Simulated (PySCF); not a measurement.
The aim was a calculation of H2Cl2Si, charge -1, doublet, geometry from GFN2-xTB (a state made from the parent by changing its charge; the spin is typed, not shown lowest) (in this run its highest filled SCF level lies above zero, so its values depend strongly on the basis, on diffuse functions most of all) with SCAN/def2-SVP in PySCF.

Input for PySCF:
```python
from pyscf import gto, scf, dft

mol = gto.Mole()
mol.atom = '''
Sl    0.00365607    0.07002271   -0.00530607
Cl    2.26795077   -0.18957287    0.06996598
Cl   -2.27586797    0.03793873   -0.05847569
H     0.01104551    0.89550759    1.19548080
H     0.07236210    0.70195473   -1.31653085
'''
mol.basis = 'def2-svp'
mol.charge = -1
mol.spin = 1
mol.verbose = 4
mol.build()

mf = dft.UKS(mol)
mf.xc = 'scan'
mf.kernel()
```

It wrote (shortened):

```
Traceback (most recent call last):
  File "input.py", line 15, in <module>
  File "site-packages/pyscf/gto/mole.py", line 2558, in build
  File "site-packages/pyscf/gto/mole.py", line 394, in format_atom
  File "site-packages/pyscf/gto/mole.py", line 394, in <listcomp>
  File "site-packages/pyscf/gto/mole.py", line 373, in str2atm
  File "site-packages/pyscf/data/elements.py", line 1218, in _atom_symbol
RuntimeError: Unsupported atom symbol SL
```

### Question
Diagnose this run.

### Answer
The element symbol of atom 1 was typed as Sl. The program stops before any SCF cycle: `RuntimeError: Unsupported atom symbol SL`. Mend: type Si.
```diff
 mol.atom = '''
-Sl    0.00365607    0.07002271   -0.00530607
-Cl    2.26795077   -0.18957287    0.06996598
-Cl   -2.27586797    0.03793873   -0.05847569
-H     0.01104551    0.89550759    1.19548080
-H     0.07236210    0.70195473   -1.31653085
+    Si    0.003656    0.070023   -0.005306
+    Cl    2.267951   -0.189573    0.069966
+    Cl   -2.275868    0.037939   -0.058476
+    H     0.011046    0.895508    1.195481
+    H     0.072362    0.701955   -1.316531
 '''
```
The mended run converges to -1210.88293 Eh.
